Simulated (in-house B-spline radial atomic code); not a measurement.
Ionisation energies along the 76-electron series, configuration 1s2 2s2 2p6 3s2 3p6 3d10 4s2 4p6 4d10 4f14 5s2 5p6 5d3/2(4) 5d5/2(4), as differences of self-consistent energies. Dirac energy differences include first-order Breit, QED and recoil terms. NIST's values go from ground level to ground level; the uncertainty of those that are theory runs from under 0.1 % in few-electron ions to several per cent in heavy many-electron ones. Computed with a radial B-spline atomic code at the basis-set limit: Dirac-Hartree-Fock, jj configuration that fills j = l - 1/2 first, finite nuclei.

For ions that NIST doesn't list, the configuration is carried over from the isoelectronic series.

A number in brackets counts the electrons of a j subshell.

| ion | configuration after | ionisation energy (eV) | IE/(q+1)² (eV) | -ε less Coulomb ΔSCF (eV) | Breit and QED recoil part (eV) | tabulated value (eV) | tabulated kind | computed minus tabulated (eV) |
| --- | --- | --- | --- | --- | --- | --- | --- | --- |
| Cm20+ | [Xe] 4f14 5d3/2(4) 5d5/2(3) | 519.2 | 1.1772 | 0.91718 | -0.15863 | 518 | tabulated theory | 1.2 |
| Bk21+ | [Xe] 4f14 5d3/2(4) 5d5/2(3) | 558.0 | 1.1529 | 0.91675 | -0.18095 | 557 | tabulated theory | 1.0 |
| Cf22+ | [Xe] 4f14 5d3/2(4) 5d5/2(3) | 598.0 | 1.1304 | 0.91661 | -0.2047 | 597 | tabulated theory | 1.0 |
| Es23+ | [Xe] 4f14 5d3/2(4) 5d5/2(3) | 639.1 | 1.1096 | 0.9167 | -0.22992 | 638 | tabulated theory | 1.1 |
| Fm24+ | [Xe] 4f14 5d3/2(4) 5d5/2(3) | 681.4 | 1.0902 | 0.917 | -0.25665 | 680 | tabulated theory | 1.4 |
| Md25+ | [Xe] 4f14 5d3/2(4) 5d5/2(3) | 724.8 | 1.0722 | 0.91748 | -0.28491 | 723 | tabulated theory | 1.8 |
| No26+ | [Xe] 4f14 5d3/2(4) 5d5/2(3) | 769.4 | 1.0554 | 0.91811 | -0.31474 | 768 | tabulated theory | 1.4 |
| Lr27+ | [Xe] 4f14 5d3/2(4) 5d5/2(3) | 815.1 | 1.0397 | 0.91887 | -0.34617 | 814 | tabulated theory | 1.1 |
| Rf28+ | [Xe] 4f14 5d3/2(4) 5d5/2(3) | 862.0 | 1.0249 | 0.91973 | -0.37923 | 860 | tabulated theory | 2.0 |
| Db29+ | [Xe] 4f14 5d3/2(4) 5d5/2(3) | 909.9 | 1.0111 | 0.92069 | -0.41396 | 908 | tabulated theory | 1.9 |
| Sg30+ | [Xe] 4f14 5d3/2(4) 5d5/2(3) | 959.1 | 0.99799 | 0.92173 | -0.45039 | 958 | tabulated theory | 1.1 |
| Bh31+ | [Xe] 4f14 5d3/2(4) 5d5/2(3) | 1009.3 | 0.98566 | 0.92284 | -0.48856 | 1008 | tabulated theory | 1.3 |
| Hs32+ | [Xe] 4f14 5d3/2(4) 5d5/2(3) | 1060.7 | 0.97401 | 0.92399 | -0.5285 | 1060 | tabulated theory | 0.7 |
| Mt33+ | [Xe] 4f14 5d3/2(4) 5d5/2(3) | 1113.2 | 0.96298 | 0.9252 | -0.57027 | 1112 | tabulated theory | 1.2 |
| Ds34+ | [Xe] 4f14 5d3/2(4) 5d5/2(3) | 1166.8 | 0.95252 | 0.92645 | -0.61388 | 1165 | tabulated theory | 1.8 |
| Rg35+ | [Xe] 4f14 5d3/2(4) 5d5/2(3) | 1221.6 | 0.94259 | 0.92772 | -0.65935 | - | - | - |
| Cn36+ | [Xe] 4f14 5d3/2(4) 5d5/2(3) | 1277.5 | 0.93314 | 0.92901 | -0.70673 | - | - | - |
| Fl38+ | [Xe] 4f14 5d3/2(4) 5d5/2(3) | 1392.6 | 0.91558 | 0.93163 | -0.8073 | - | - | - |
| Mc39+ | [Xe] 4f14 5d3/2(4) 5d5/2(3) | 1451.8 | 0.9074 | 0.93294 | -0.86055 | - | - | - |
| Lv40+ | [Xe] 4f14 5d3/2(4) 5d5/2(3) | 1512.2 | 0.89959 | 0.93426 | -0.91584 | - | - | - |
| Ts41+ | [Xe] 4f14 5d3/2(4) 5d5/2(3) | 1573.7 | 0.89211 | 0.93556 | -0.9732 | - | - | - |
| Og42+ | [Xe] 4f14 5d3/2(4) 5d5/2(3) | 1636.3 | 0.88496 | 0.93686 | -1.0327 | - | - | - |

Timing: 44 timed runs behind this took 0.69 to 1.8 s of wall time each (median 1.1 s), on one thread (processor not recorded).
